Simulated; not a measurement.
All-electron atom: Ar2+ in [Ne] 3s2 3p4. All-electron calculation, non-relativistic Kohn-Sham, MS2 meta-GGA, spin-polarised, spherical densities, point nucleus; open shells are filled with parallel spins first; meta-GGA in the generalised Kohn-Sham scheme. Program: a radial shooting solver on a logarithmic mesh with Libxc functionals.

X-ray form factor f0, the Fourier transform of the density (f0(0) = 16):

| sin(theta)/lambda (1/angstrom) | f0 (electrons) |
|---|---|
| 0.05 | 15.719 |
| 0.1 | 14.938 |
| 0.15 | 13.820 |
| 0.2 | 12.563 |
| 0.25 | 11.338 |
| 0.3 | 10.252 |
| 0.4 | 8.629 |
| 0.5 | 7.593 |
| 0.6 | 6.855 |
| 0.8 | 5.602 |
| 1 | 4.424 |
| 1.25 | 3.222 |
| 1.5 | 2.405 |
| 2 | 1.602 |

Time and hardware: the calculation behind this took 0.08 s (wall time) on one thread (processor not recorded).
